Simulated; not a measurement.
Reactions of BFH₅NSi (`BN[SiH2]F`).

Isolated molecules relaxed with PBE0-D4/def2-TZVP; ΔE leaves out vibrations. CBS: MP2 limit from def2 TZ/QZ plus the TZ coupled-cluster correction, frozen cores. This one scheme is used for every species. def2 core potentials past Kr. For Ga, Ge, In, Se outer-core shells are correlated without core-valence functions, which leaves a few kJ/mol of doubt a bond. Scalar relativity is left out up to krypton. One conformer a species, not always the lowest.

```json
{"reaction": "`BN[SiH2]F` + `[SiH3][SiH2]S` → `F[SiH3]` + `BN[SiH]([SiH3])S`", "CCSD(T)/CBS(def2) (eV)": "0.10"}
{"reaction": "`BN[SiH2]F` + H₂ → `F[SiH3]` + `BN`", "CCSD(T)/CBS(def2) (eV)": "0.43"}
{"reaction": "`BN[SiH2]F` + `OC[SeH]` → `F[SiH2]OC[SeH]` + `BN`", "CCSD(T)/CBS(def2) (eV)": "-0.54"}
{"reaction": "`BN[SiH2]F` + `F/C=C(\\F)Cl` → `BN[SiH2]Cl` + `FC=C(F)F`", "CCSD(T)/CBS(def2) (eV)": "?"}
{"reaction": "`BN[SiH2]F` + `N=CF` → `BN=CF` + `N[SiH2]F`", "CCSD(T)/CBS(def2) (eV)": "0.23"}
{"reaction": "`BN[SiH2]F` + `C[SiH](F)C#N` → `BN[SiH3]` + `C[Si](F)(F)C#N`", "CCSD(T)/CBS(def2) (eV)": "-0.02"}
{"reaction": "`BN[SiH2]F` + `O[CH2][In]([F])[SiH3]` → `BN[SiH2][SiH3]` + `O[CH2][In]([F])[F]`", "CCSD(T)/CBS(def2) (eV)": "1.29"}
{"reaction": "`BN[SiH2]F` + `FC1=CC(F)(F)C1` → `BN[SiH](F)F` + `FC1(F)C=CC1`", "CCSD(T)/CBS(def2) (eV)": "-2.38"}
{"reaction": "`BN[SiH2]F` + `C[CH2][GeH2][SiH3]` → `F[SiH2][GeH2][SiH3]` + `BNCC`", "CCSD(T)/CBS(def2) (eV)": "?"}
{"reaction": "`BN[SiH2]F` + `[OH][Ga]([Cl])[O][SiH3]` → `B[O][Ga]([Cl])[O][SiH3]` + `N[SiH2]F`", "CCSD(T)/CBS(def2) (eV)": "?"}
```

Question: Fill in the missing values. (An estimate is asked.)

Answer: the program gave: `BN[SiH2]F` + `F/C=C(\F)Cl` → `BN[SiH2]Cl` + `FC=C(F)F`: +0.56 eV; `BN[SiH2]F` + `C[CH2][GeH2][SiH3]` → `F[SiH2][GeH2][SiH3]` + `BNCC`: +0.93 eV; `BN[SiH2]F` + `[OH][Ga]([Cl])[O][SiH3]` → `B[O][Ga]([Cl])[O][SiH3]` + `N[SiH2]F`: 0.00 eV.

Largest T1 diagnostic: 0.016, for `O[CH2][In]([F])[F]`.

Wall-clock times of runs on species here (2 to 14 atoms): PBE0-D4/def2-TZVP relaxation (28 runs), 0.15 to 98 s each on 2 to 4 threads, plus one NVIDIA H100 GPU for 4 of the runs; PBE0-D4/def2-TZVP vibrational analysis (23 runs), 0.15 s to 3.3 min each on 2 to 4 threads, plus one NVIDIA H100 GPU for 2 of the runs. They ran on various AMD EPYC, Arm Neoverse and Intel Xeon processors (where recorded). Some hosts and some GPUs were shared, so the times are rough. The program was a development build.
